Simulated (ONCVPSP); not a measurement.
Building the ONCV potential for Ba (Z = 56) (LDA (Perdew-Wang 92), scalar-relativistic).

| Quantity | Value |
| --- | --- |
| Element | Ba |
| Generator | ONCVPSP 4.0.1 |
| Type | optimised norm-conserving Vanderbilt (ONCV) |
| Functional | LDA (Perdew-Wang 92) |
| Relativity | scalar-relativistic |
| Frozen core | [Xe] |
| Valence charge | 2 |
| Reference configuration | 6s0.5 (charge +1.5) |
| Partial waves | 6s: rc 3.45 bohr, ncon 5, nbas 10, qcut 1.5 1/bohr, 2 projectors, debl 3.6 Ha; p scattering state at 0.22 Ha: rc 2.65 bohr, ncon 5, nbas 9, qcut 2.8 1/bohr, 2 projectors, debl 3.6 Ha; d scattering state at 0.43 Ha: rc 3.70 bohr, ncon 5, nbas 9, qcut 3 1/bohr, 2 projectors, debl 1.6 Ha |
| Local potential | polynomial inside 2.00 bohr (lpopt 1, dvloc0 0 Ha) |
| Core correction | none |

Task: Does the generator finish with these settings?

Result: No. ONCVPSP 4.0.1 stopped with "optimize: ERROR ps0norm > uunorm, code will stop": the continuity conditions at rc already need more norm inside rc than the all-electron wave has, so norm conservation cannot be met. It happened in the p channel.

The ONCVPSP run behind this lasted 0.84 s of wall time on one thread (processor not recorded).
